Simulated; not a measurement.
Input:

```yaml
crystal:
  periodic: [false, false, false]
  atoms:
    - { symbol: B, position_ang: [0.0, 0.0, 0.0] }
    - { symbol: H, position_ang: [0.0, 0.0, 1.54] }
    - { symbol: O, position_ang: [1.2211, 0.0, -0.705] }
    - { symbol: H, position_ang: [1.5209, -0.9519, -0.8599] }
    - { symbol: C, position_ang: [-1.3856, 0.0, -0.8] }
    - { symbol: H, position_ang: [-1.9458, -0.9305, -0.5708] }
    - { symbol: H, position_ang: [-1.9898, 0.8797, -0.4946] }
    - { symbol: H, position_ang: [-1.1839, 0.0508, -1.8903] }
    - { symbol: O, position_ang: [0.0766, 1.621, 0.5392] }
    - { symbol: H, position_ang: [0.4753, 1.6492, 1.4668] }
    - { symbol: H, position_ang: [0.0407, 0.8604, 1.537] }
basis:
  gaussian: { orbitals: "6-31G*" }
hamiltonian:
  xc: pbe
relax:
  f_tol: 0.15
  max_steps: 25
  restrain:
    - { distance: [0, 8], at: 1.41, k: 30.0 }
    - { distance: [10, 1], at: 0.66, k: 30.0 }
    - { distance: [0, 1], at: 2.39, k: 30.0 }
    - { distance: [10, 8], at: 2.21, k: 30.0 }
```

Command:

```bash
$ dft run input.yaml --threads 1 --pin off --max-ram 2048MiB --backend cpu --events-out ev --progress --plain --runs-dir out
```

Hardware: 1 thread of Arm Neoverse V1, on a shared host.

**Question.** Roughly how long does this run take, and how much memory?

**Answer.** 29 s, with a peak of 0.12 GiB, for 11 ionic steps.
